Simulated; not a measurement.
Geometry optimisation, DFT LDA, scalar-relativistic, plane waves, PAW.

input.yaml

```yaml
crystal:
  lattice:
    - [7.67918, 0.0, 0.0]
    - [3.83959, 6.650365, 0.0]
    - [0.0, 0.0, 19.418765]
  atoms:
    - { symbol: H, position: [0.16666666, 0.16666666, 0.05149658] }
    - { symbol: H, position: [0.66666664, 0.16666666, 0.05149658] }
    - { symbol: H, position: [0.16666666, 0.66666663, 0.05149658] }
    - { symbol: H, position: [0.66666664, 0.66666663, 0.05149658] }
    - { symbol: Si, position: [0.16666666, 0.16666666, 0.12874145] }
    - { symbol: Si, position: [0.66666664, 0.16666666, 0.12874145] }
    - { symbol: Si, position: [0.16666666, 0.66666663, 0.12874145] }
    - { symbol: Si, position: [0.66666664, 0.66666663, 0.12874145] }
    - { symbol: Si, position: [-0.16666666, 0.33333332, 0.16910205] }
    - { symbol: Si, position: [0.33333332, 0.33333332, 0.16910205] }
    - { symbol: Si, position: [-0.16666666, 0.83333329, 0.16910205] }
    - { symbol: Si, position: [0.33333332, 0.83333329, 0.16910205] }
    - { symbol: Si, position: [-0.16666666, 0.33333332, 0.29018385] }
    - { symbol: Si, position: [0.33333332, 0.33333332, 0.29018385] }
    - { symbol: Si, position: [-0.16666666, 0.83333329, 0.29018385] }
    - { symbol: Si, position: [0.33333332, 0.83333329, 0.29018385] }
    - { symbol: Si, position: [0.0, 0.0, 0.33054445] }
    - { symbol: Si, position: [0.49999998, 0.0, 0.33054445] }
    - { symbol: Si, position: [0.0, 0.49999997, 0.33054445] }
    - { symbol: Si, position: [0.49999998, 0.49999997, 0.33054445] }
    - { symbol: Si, position: [0.41666665, 0.16666666, 0.43353761] }
    - { symbol: Cl, position: [0.55555553, 0.38888887, 0.4366274] }
    - { symbol: Cl, position: [0.55855077, 0.31095849, 0.47847662] }
    - { symbol: Cl, position: [0.130491, 0.30849694, 0.47847662] }
    - { symbol: Cl, position: [0.41666665, 0.16666666, 0.54786002] }
basis:
  ecutwfc: 420.0
kpoints:
  mp_grid: { grid: [2, 2, 1] }
hamiltonian:
  xc: lda
  pseudopotentials: { kind: paw, paw: { folder: soft_1 } }
scf:
  occupations: { method: fermi_dirac, width: 0.02 }
  lower_state_search: "off"
relax:
  f_tol: 0.03
  max_steps: 60
  adjacent_minimum: "off"
  constraints: [{ sites: [0, 1, 2, 3, 4, 5, 6, 7] }]
```

Command:

```bash
$ dft run input.yaml --threads 2 --pin off --max-ram 5120MiB --backend cpu --events-out ev --progress --plain --runs-dir out
```

**Question.** Where does it end, and by what steps?

**Answer.** It converged. The force dipped under the threshold on the way, but the program's further checks kept it going. Limits of this set-up: coarse k mesh, thin slab, slab without dipole correction, no dispersion correction for a molecule that may bind weakly, PAW files made for another functional. After 23 steps the energy has fallen by 86.882 eV; Cl25 moved furthest, 2.37 Å. The start is strongly strained (largest force component 281 eV/Å), so its close contacts needn't be bonds. Parted: Si21–Cl22 (2.42 → 3.81 Å), Cl22–Cl23 (1.00 → 3.19 Å), Cl23–Cl25 (2.33 → 3.20 Å), Cl24–Cl25 (2.33 → 3.20 Å). Joined: Si19–Cl24 (3.15 → 2.32 Å).

| step | energy less start (eV) | largest force component (eV/Å) | accepted |
| --- | --- | --- | --- |
| 0 | 0.0000 | 281.202 | yes |
| 1 | -63.4080 | 46.071 | yes |
| 2 | -71.7585 | 23.044 | yes |
| 3 | -76.7876 | 9.359 | yes |
| 4 | -79.2362 | 3.716 | yes |
| 5 | -80.6985 | 2.794 | yes |
| 6 | -81.6826 | 3.198 | yes |
| 7 | -82.2808 | 3.486 | yes |
| 8 | -83.1855 | 3.545 | yes |
| 9 | -84.5290 | 2.761 | yes |
| 10 | -85.6803 | 0.760 | yes |
| 11 | -86.0221 | 0.679 | yes |
| 12 | -86.2549 | 0.400 | yes |
| 13 | -86.3953 | 0.250 | yes |
| 14 | -86.5010 | 0.251 | yes |
| 15 | -86.6047 | 0.188 | yes |
| 16 | -86.7009 | 0.207 | yes |
| 17 | -86.7781 | 0.144 | yes |
| 18 | -86.8312 | 0.254 | yes |
| 19 | -86.8625 | 0.331 | yes |
| 20 | -86.8774 | 0.142 | yes |
| 21 | -86.8811 | 0.158 | yes |
| 22 | -86.8825 | 0.028 | yes |
| 23 | -86.8825 | 0.028 | yes |

```xyz
25
Lattice="7.6792 0.0000 0.0000 3.8396 6.6504 0.0000 0.0000 0.0000 19.4188" Properties=species:S:1:pos:R:3
H 1.920 1.108 1.000
H 5.759 1.108 1.000
H 3.840 4.434 1.000
H 7.679 4.434 1.000
Si 1.920 1.108 2.500
Si 5.759 1.108 2.500
Si 3.840 4.434 2.500
Si 7.679 4.434 2.500
Si 0.005 2.220 3.238
Si 3.852 2.218 3.188
Si 1.903 5.533 3.325
Si 5.755 5.547 3.213
Si -0.018 2.077 5.570
Si 3.902 2.228 5.503
Si 1.974 5.628 5.736
Si 5.563 5.629 5.516
Si -0.009 0.024 6.765
Si 3.704 -0.001 6.249
Si 1.921 3.285 6.120
Si 5.836 3.407 6.192
Si 3.267 0.659 8.459
Cl 6.050 3.654 8.255
Cl 4.989 0.914 9.495
Cl 2.318 2.723 8.336
Cl 1.969 -0.094 9.822
```

Whether the end is a true minimum wasn't checked by a vibrational analysis.

Time of the run: 2.6 min on 2 threads of Arm Neoverse V2, with other jobs on the host, peak memory 1.2 GiB.
